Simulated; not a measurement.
Reactions of C3H4ClF, SMILES `C=C(F)CCl`.

Program: an electronic-structure code. Geometries: PBE0-D4/def2-TZVP. ΔE: electronic, gas phase. CCSD(T)/CBS adds triple-zeta CCSD(T) − MP2 to the extrapolated MP2 energy (def2 sets, frozen cores). This one scheme is used for every species. Elements past krypton have def2 core potentials. For In outer-core shells are correlated without core-valence functions, which leaves a few kJ/mol of doubt a bond. One conformer a species, not always the lowest.

(1) Order these by ΔE at CCSD(T)/CBS, lowest first. (Estimate.)
A. `C=C(F)CCl` + H–F → `FCCl` + `C=CF`
B. `C=C(F)CCl` + H₂ → `C=C(C)F` + HCl
C. `C=C(F)CCl` + `N[SiH3]` → `C=C(F)N[SiH3]` + `CCl`
D. `C=C(F)CCl` + `[CH3][InH2]` → `[CH3][InH][CH2]Cl` + `C=CF`

Largest T1 diagnostic: 0.013, for `[CH3][InH2]`.

## Answers

(1) B (-93.8 kJ/mol), D (-12.0 kJ/mol), C (+0.5 kJ/mol), A (+64.7 kJ/mol).

Wall-clock times of runs on species here: PBE0-D4/def2-TZVP vibrational analysis (11 runs), 0.15 s to 6.2 min each. They ran on 2 to 4 threads of various Arm Neoverse and Intel Xeon processors (where recorded). Some shared hosts; development build.
